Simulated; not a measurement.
A set of 12 reactions (ligand exchange), with CCSD(T)/CBS values in kJ/mol:

| reaction | ΔE |
| --- | --- |
| `O[SiH2]CC[SiH3]` + `[SiH3]CS` → `O[SiH2]SC[SiH3]` + `CC[SiH3]` | -68.6 |
| `BCBCC` + CH₃SH → `CCBSC` + `BC` | -81.5 |
| `COB(N)S` + HCl → `COB(S)Cl` + NH₃ | 4.9 |
| `COB(C)O[SiH3]` + H–F → `COB(F)O[SiH3]` + CH₄ | -136.3 |
| `[CH3][Sn]([F])([F])[I]` + HCl → `[CH3][Sn]([F])([F])[Cl]` + HI | 25.8 |
| `[SiH3]CB[AsH2]` + H₂S → `[SiH3]CBS` + `[AsH3]` | -68.0 |
| `[BH2][AlH][S]C` + HCl → `C[S][AlH][Cl]` + BH₃ | -191.3 |
| `FC[O][SnH3]` + CH₃OH → `C[O][SnH3]` + `OCF` | 10.0 |
| `C[O][Cd][OH]` + H–F → `C[O][Cd][F]` + H₂O | -28.5 |
| `C[S][Mg][O][SiH3]` + HCl → `[SiH3][O][Mg][Cl]` + CH₃SH | -84.2 |
| `BN(C)[SiH2]C` + H–F → `BN(C)[SiH2]F` + CH₄ | -148.1 |
| `O[SiH2]CC[SiH3]` + H₂Te → `O[SiH2][TeH]` + `CC[SiH3]` | -70.6 |

Program: an electronic-structure code. Geometries: PBE0-D4/def2-TZVP. ΔE: electronic, gas phase. CCSD(T)/CBS is the MP2 limit (def2-TZVPP, def2-QZVPP) plus CCSD(T) − MP2 in def2-TZVPP, frozen cores. This one scheme is used for every species. Functionals use def2-TZVPP. B3LYP here is the variant with VWN-RPA as its local correlation; programs differ in this. Elements past krypton have def2 core potentials. For As, Cd, I, Mg, Sn, Te outer-core shells are correlated without core-valence functions, which leaves a few kJ/mol of doubt a bond. Scalar relativity is left out up to krypton. Each species was taken in one conformer, which may not be the lowest.

Problem. Give the mean, mean absolute and largest difference (level minus CCSD(T)/CBS, kJ/mol) for: PBE-D4, PBE0-D4, B3LYP-D4, ωB97M-V, B2PLYP, PBE, B3LYP, HF/def2-TZVPP, MP2/def2-TZVPP, CCSD(T)/def2-TZVPP, MP2/def2-QZVPP, SCS-MP2/def2-QZVPP, HF/CBS(def2), CCSD/CBS(def2). (An estimate is asked.)

Solution. The program gave:
| level | mean | mean absolute | largest |
| --- | --- | --- | --- |
| PBE-D4 | 1.1 | 4.3 | 15.6 |
| PBE0-D4 | 0.3 | 2.6 | 8.5 |
| B3LYP-D4 | -2.1 | 3.5 | -9.3 |
| ωB97M-V | -1.7 | 4.0 | -7.3 |
| B2PLYP | -4.0 | 4.0 | -13.0 |
| PBE | -0.6 | 4.4 | 15.3 |
| B3LYP | -4.7 | 5.5 | -17.3 |
| HF/def2-TZVPP | -10.0 | 12.4 | -33.9 |
| MP2/def2-TZVPP | -1.1 | 2.8 | 10.0 |
| CCSD(T)/def2-TZVPP | 0.3 | 2.8 | -8.1 |
| MP2/def2-QZVPP | -1.3 | 3.2 | -11.5 |
| SCS-MP2/def2-QZVPP | -2.6 | 3.0 | -9.4 |
| HF/CBS(def2) | -10.3 | 13.0 | -33.9 |
| CCSD/CBS(def2) | -0.7 | 1.8 | -3.5 |

The largest T1 diagnostic in the set is 0.018, for `C[O][Cd][F]` (customary mark 0.02).

CCSD(T)/CBS is a level of theory with its own doubt, and the functionals carry their triple-zeta basis error, so these figures describe this set and don't rank the functionals.

Wall times of runs on species here (2 to 15 atoms): PBE-D4/def2-TZVPP single point (39 runs), 0.2 to 15 s each on 2 to 4 threads, plus one NVIDIA H100 GPU for 2 of the runs; CCSD(T)/def2-QZVPP single point (14 runs), 0.75 s to 2.5 min each on 2 to 4 threads, plus one NVIDIA H100 GPU for 2 of the runs; MP2/def2-QZVPP single point (25 runs), 2.4 to 57 s each on 2 to 4 threads, plus one NVIDIA H100 GPU for 4 of the runs; PBE0-D4/def2-TZVP vibrational analysis (32 runs), 0.8 s to 3.5 min each on 2 to 4 threads, plus one NVIDIA H100 GPU for 2 of the runs. They ran on various AMD EPYC, Arm Neoverse and Intel Xeon processors (where recorded). Some hosts and some GPUs were shared with other jobs. The program was a development build.
